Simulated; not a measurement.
Question: The mean radii <r> (bohr) of the occupied orbitals of an atom or ion are listed with their occupations. All-electron calculation, Dirac Kohn-Sham, relativistic LDA (MacDonald-Vosko exchange, VWN5 correlation), spin-unpolarised, spherical densities, finite nucleus; Fermi nuclear charge, rms radius of each element as measured or else 0.836 A^(1/3) + 0.57 fm. Program: a radial shooting solver on a logarithmic mesh with Libxc functionals.

orbital  occ.      <r>
1s1/2       2  0.01306
2s1/2       2  0.05256
2p1/2       2  0.04212

Name the element and its charge. Open shells, if any, fill j = l - 1/2 first.

Answer: Z = 95, americium, charge +89: Am89+ in [He] 2s2 2p2. The 1s radius gives Z: for a bare nucleus <r> = (2 gamma + 1)/(2Z) with gamma = sqrt(1 - (Z/c)^2), 0.01285 bohr for Z = 95, and screening makes it slightly larger (0.01306 here). The occupations add up to 6, and the charge is Z minus that.

Timing: the calculation behind this needed 0.03 s on one thread (processor not recorded).
